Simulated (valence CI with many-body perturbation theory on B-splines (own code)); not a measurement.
The numbers below are computed, except where a source is named.
# Fl¹⁰⁺: what the settings do

Level of theory: configuration interaction combined with many-body perturbation theory (CI+MBPT): four valence electrons over a frozen Dirac-Fock core [Rn] 5f14, a basis of 6 s, 6 p, 5 d, 5 f, 1 g functions for each j, with the one-electron correlation potential Σ1, the two-electron term Σ2, the three-electron term Σ3, Breit, model QED; selected CI, second order for the rest, scaled by the run's own slope (own B-spline code, finite nucleus).

No measured spectrum was set against this ion. As an estimate, terms of the open shell hold to 2 to 4 % of their energy, and close levels can change places. Only levels of the ground parity were solved; by the run's estimate the other parity begins above the list, which can be wrong where configurations are misplaced. The start configuration was taken from a lighter ion of the sequence.

The reference run has the lowest level (6d3/2^4) J=0 and an ionisation energy of 161.037 eV. Its largest variational space holds 10000 state functions.

Levels are named by their leading jj configuration (3d3/2^4 stands for four electrons in 3d with j = 3/2), which in mixed levels can hold well under half, so a name can repeat and another be missing. Letters in brackets count levels of one name in rising energy.

Changed runs:
A. Davidson tolerance 2e-05 → 0.001
B. scale of Σ1 1 → 0; scale of Σ2 1 → 0; three-electron term on → off
C. factor on the speed of light 1 → 100; QED terms on → off
D. start configuration 6d4 → 6d5 (bad on purpose)

Excitation energies of the reference run in cm⁻¹, and shifts in cm⁻¹:

| Level | Reference | A | B |
| --- | --- | --- | --- |
| (6d3/2^3 6d5/2) J=1 | 37971 | 0 | -3046 |
| (6d3/2^3 6d5/2) J=2 | 51960 | 0 | -3325 |
| (6d3/2^3 6d5/2) J=4 | 52455 | 0 | -3017 |
| (6d3/2^3 6d5/2) J=3 | 56394 | 0 | -3142 |
| (6d3/2^2 6d5/2^2) J=0 [a] | 86528 | 0 | -6885 |
| (6d3/2^2 6d5/2^2) J=2 [a] | 87670 | 0 | -6218 |
| (6d3/2^2 6d5/2^2) J=4 [a] | 90094 | 0 | -6312 |
| (6d3/2^2 6d5/2^2) J=3 [a] | 91236 | 0 | -5990 |
| (6d3/2^2 6d5/2^2) J=5 | 96980 | 0 | -5953 |
| (6d3/2^2 6d5/2^2) J=1 | 98540 | 0 | -6963 |
| (6d3/2^2 6d5/2^2) J=6 | 101197 | 0 | -6059 |
| (6d3/2^2 6d5/2^2) J=3 [b] | 104295 | 0 | -6132 |
| Ionisation energy (eV) | 161.037 | 0 | -3.022 |

No effect on these energies: A.

Run C ends with another lowest level, (6d3/2^2 6d5/2^2) J=0, and an ionisation energy of 162.617 eV.

Run D: It gave no result: the electrons of core and valence do not add up to the charge. The program said: "core and valence hold 105 electrons, the ion has 104".

Run times: 4 of the runs behind this took 90 to 97 s of wall time each, on one thread of Arm Neoverse V1. The hosts were shared with other jobs.
